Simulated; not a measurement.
Program: an electronic-structure code.

Input file:

```yaml
crystal:
  lattice:
    - [0.0, 5.43, 5.43]
    - [5.43, 0.0, 5.43]
    - [5.43, 5.43, 0.0]
  atoms:
    - { symbol: Si, position: [-0.00340169, -0.00309037, 0.00297446] }
    - { symbol: Si, position: [0.12238521, 0.12288854, 0.13158892] }
    - { symbol: Si, position: [-0.00111857, 0.00042135, 0.5000496] }
    - { symbol: Si, position: [0.12223177, 0.12292467, 0.62264428] }
    - { symbol: Si, position: [-0.0033549, 0.50324852, 0.0029645] }
    - { symbol: Si, position: [0.12622022, 0.62459319, 0.12436669] }
    - { symbol: Si, position: [-0.00349363, 0.50328471, 0.4966649] }
    - { symbol: Si, position: [0.12226959, 0.63196773, 0.62261771] }
    - { symbol: Si, position: [0.5026653, -0.00304914, 0.00325019] }
    - { symbol: Si, position: [0.62426061, 0.12632183, 0.12454124] }
    - { symbol: Si, position: [0.50250049, -0.00298863, 0.49686002] }
    - { symbol: Si, position: [0.63039079, 0.12319258, 0.623033] }
    - { symbol: Si, position: [0.49990733, 0.50001601, -7.775e-05] }
    - { symbol: Si, position: [0.6243006, 0.62469222, 0.12454493] }
    - { symbol: Si, position: [0.50255574, 0.50342419, 0.49684281] }
    - { symbol: Si, position: [0.62419132, 0.62469679, 0.62622683] }
    - { symbol: Si, position: [0.24886873, 0.25042501, 0.75006306] }
basis:
  ecutwfc: 420.0
kpoints:
  mp_grid: { grid: [2, 2, 2] }
hamiltonian:
  xc: pbe
  pseudopotentials: { kind: paw, paw: { folder: soft_1 } }
scf:
  occupations: { method: fermi_dirac, width: 0.05 }
  lower_state_search: "off"
  max_iter: 3
neb:
  images: 3
  f_tol: 0.05
  initial_path: idpp
  max_iterations: 8
  final_atoms:
    - { symbol: Si, position: [0.00017237, 0.00065628, 0.00042783] }
    - { symbol: Si, position: [0.12491108, 0.12501883, 0.1250305] }
    - { symbol: Si, position: [0.00017955, 0.00058596, 0.49873707] }
    - { symbol: Si, position: [0.12143815, 0.12229779, 0.62810125] }
    - { symbol: Si, position: [0.00018575, 0.49871821, 0.00047791] }
    - { symbol: Si, position: [0.12146449, 0.62833148, 0.12190198] }
    - { symbol: Si, position: [-0.00735264, 0.50261621, 0.50226592] }
    - { symbol: Si, position: [0.12146969, 0.62824621, 0.62815504] }
    - { symbol: Si, position: [0.49862363, 0.00051501, 0.00039925] }
    - { symbol: Si, position: [0.62788299, 0.12219385, 0.12177215] }
    - { symbol: Si, position: [0.50173048, -0.00587777, 0.5020289] }
    - { symbol: Si, position: [0.62791658, 0.12208062, 0.62812234] }
    - { symbol: Si, position: [0.50184564, 0.50248947, -0.00673363] }
    - { symbol: Si, position: [0.62788134, 0.62817985, 0.12185864] }
    - { symbol: Si, position: [0.50181209, 0.50234236, 0.50216214] }
    - { symbol: Si, position: [0.62423794, 0.62567239, 0.62484139] }
    - { symbol: Si, position: [0.37425964, 0.37565258, 0.37484908] }
  order_check: true
```

Launched with:

```bash
$ dft run input.yaml --threads 1 --pin off --max-ram 3072MiB --backend cpu --events-out ev --progress --plain --runs-dir out
```

Task: Does this input run?

Result: The run did not converge.

```
[...]
Error: did not converge after 3 iterations: dr2 = 3.00e-2 (threshold 1.00e-7), under the density mixer `msr1`, which `scf.mixing.algorithm: auto` chose by the deck's other keys (type `scf.mixing.algorithm: msr1` to keep it); raise `scf.max_iter`, which need not help a stalled SCF, or adjust the mixing (`scf.mixing`) or, under a smearing, its width (`scf.occupations.width`, in either direction: another width is another result); this run sums exchange and correlation on more points than the dense …
```

Timing: the run behind this (17 atoms in its input, 3 SCF iterations) lasted 5.2 s of wall time on one thread of Arm Neoverse V1, with a peak memory of 0.47 GiB. The host was shared with other jobs. The program was a development build.
